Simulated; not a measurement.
Pm III, 59 electrons, occupied as [Xe] 4f5.

Calculated with a radial shooting solver on a logarithmic mesh with Libxc functionals: Dirac Kohn-Sham, PBE, spin-unpolarised, spherical densities, point nucleus; open shells fill j = l - 1/2 first.

Energy parts (eV):
| part | energy |
|---|---|
| total | -272836.54 |
| kinetic | 295061.17 |
| electron-nucleus | -666843.93 |
| Hartree | 105188.97 |
| exchange-correlation | -6242.74 |

Orbitals (lengths in bohr, moments of r in powers of bohr):
orbital  occ.  eigenvalue (eV)      <r>
1s1/2       2        -44993.99  0.02318
2s1/2       2        -7322.589  0.09845
2p1/2       2        -6934.521  0.08245
2p3/2       4        -6374.262  0.08896
3s1/2       2        -1606.599   0.2601
3p1/2       2        -1440.341   0.2498
3p3/2       4        -1327.681   0.2624
3d3/2       4        -1038.976   0.2339
3d5/2       6        -1014.562   0.2378
4s1/2       2        -329.6765   0.5930
4p1/2       2        -266.4486   0.6083
4p3/2       4        -241.8848   0.6369
4d3/2       4        -137.9708   0.6829
4d5/2       6        -133.6082   0.6931
5s1/2       2         -54.9075    1.440
5p1/2       2         -38.0156    1.620
5p3/2       4         -34.7189    1.709
4f5/2       5         -15.2813    1.031
4f7/2       0         -14.8096    1.048
5d3/2       0         -13.7339    2.551
6s1/2       0         -13.5704    3.612
5d5/2       0         -13.4689    2.595
6p1/2       0         -10.0339    4.259
6p3/2       0          -9.5668    4.430

The highest occupied level is 4f5/2 at -15.281 eV. The density falls to 0.001 e/bohr^3 at r = 3.57 bohr.

Timing: the calculation behind this took 0.25 s on one thread of Arm Neoverse N1. The host was shared with other jobs, which can slow a run.
